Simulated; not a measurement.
Input (r2SCAN/def2-TZVPD):

Input:
```yaml
crystal:
  periodic: [false, false, false]
  atoms:
    - {symbol: Br, position_ang: [0.45647256, 0.12021248, 0.60563609]}
    - {symbol: H, position_ang: [-0.45395635, -0.03537001, -0.50943068]}
    - {symbol: O, position_ang: [-1.56158892, -0.33487649, -1.98762557]}
    - {symbol: H, position_ang: [-1.95477863, -1.21478797, -1.96895628]}
    - {symbol: H, position_ang: [-1.07509338, -0.27826687, -2.81787152]}
basis:
  gaussian:
    orbitals: def2-TZVPD
hamiltonian:
  xc: {name: r2SCAN}
total_charge: 1
magnetization: {spin_polarized: true, initial_magnetization: 1}
```

Output:

```
Functional definition: r2SCAN
integrals: 0.04 GiB planned
757 factors; their error is unknown
mean field: 0.43 GiB planned
mean field evaluation 1: about -72117.9365 eV, gradient 6.5e1 eV
mean field evaluation 2: about -72018.8413 eV, gradient 1.3e2 eV
mean field evaluation 4: about -72124.3265 eV, gradient 3.2e1 eV
mean field evaluation 8: about -72126.1811 eV, gradient 2.5e1 eV
mean field evaluation 16: about -72131.2773 eV, gradient 1.1e0 eV
mean field evaluation 32: about -72131.3465 eV, gradient 6.3e-6 eV
mean field evaluation 64: about -72131.2157 eV, gradient 7.4e-1 eV
mean field evaluation 96: about -72131.1681 eV, gradient 5.1e-2 eV
mean field -72131.34652648 eV, -2650.7780924653 hartree, gradient 2.5e-6 eV, S^2 0.754158; 8 other end points of the search recorded, 0 dependent functions left out
reference -72131.34654172 eV, -2650.7780930255 hartree; 23, 22 occupied and 101, 102 virtual orbitals, 757 factors
Total energy: -72131.34654172 eV, -2650.7780930255 hartree
```

This state (charge 1, doublet) is run at the relaxed geometry of the species with charge 0 and multiplicity 1.
